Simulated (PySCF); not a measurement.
# What settings do to a single point of Gd(CH3)3

The sound run of Gd(CH3)3 (singlet in the valence; each metal's 4f electrons, 7 of them, lie in its core potential, out of spins and levels) uses PySCF 2.14.0, RKS TPSS, Gd lcecp-1-SVP with ECP53, C def2-SVP, H def2-SVP; non-relativistic Hamiltonian with scalar-relativistic core potentials where named; density fitting; no spin-orbit coupling, grid (50, 194), threshold 1e-8 Eh and 55 cycles, at the relaxed geometry:

```xyz
13

Gd    0.0000    0.0000    0.8321
C     2.2407    0.0005   -0.0463
H     2.3393    0.7158   -0.8921
H     3.0180    0.2951    0.6954
H     2.5428   -0.9955   -0.4380
C    -1.1208    1.9402   -0.0463
H    -1.7896    1.6680   -0.8921
H    -1.7646    2.4661    0.6954
H    -0.4092    2.6999   -0.4380
C    -1.1199   -1.9407   -0.0463
H    -0.5497   -2.3838   -0.8921
H    -1.2534   -2.7612    0.6954
H    -2.1335   -1.7043   -0.4380
```

There Gd1 has a Mulliken charge of 1.06 e and the dipole about the centre of mass is 4.38 D. Each run below changes one thing and starts from free metal ions and neutral atoms unless it says otherwise; with 55 cycles, smearing, a level shift and second-order steps follow where DIIS fails, and their cycles count. Energy shifts count from the sound run. On f atoms grids over 110 angular points are at least (60, 302).

```tsv
change	outcome	cycles	energy shift (eV)	largest force component (eV/Å)	charge on Gd1 (e)	dipole about the centre of mass (D)
spin (2S) set to 8, limit 65 cycles	not converged	57	–	–	–	–
```

One further run converged with energy shift (eV) 0.0156, largest force component (eV/Å) 0.09, charge on Gd1 (e) 1.06, dipole about the centre of mass (D) 4.37. Which change was it?
A. grid (40, 110)
B. all coordinates × 1.05
C. start from a density of up to 30 smeared cycles (not counted)

A.

And the other changes listed?


```json
{"change": "all coordinates × 1.05", "outcome": "converged", "cycles": "8", "energy shift (eV)": "0.58", "largest force component (eV/Å)": "1.37", "charge on Gd1 (e)": "1.10", "dipole about the centre of mass (D)": "4.74"}
{"change": "start from a density of up to 30 smeared cycles (not counted)", "outcome": "converged", "cycles": "7", "energy shift (eV)": "0.0000", "largest force component (eV/Å)": "0.01", "charge on Gd1 (e)": "1.06", "dipole about the centre of mass (D)": "4.37"}
```

Forces carry noise of the integration grid, about 0.01 to 0.03 eV/Å.

No frequency check is given that shows the relaxed geometry to be a minimum. An lcecp potential fixes the number of 4f electrons, so in runs with it no electron can move into or out of that shell.

Timing: 6 timed runs behind this (inputs of 13 atoms; 1 unconverged or failed) lasted 11 s to 4 min of wall time each (median 54 s), on 2 threads of Arm Neoverse N1. The hosts were shared, so the times are rough.
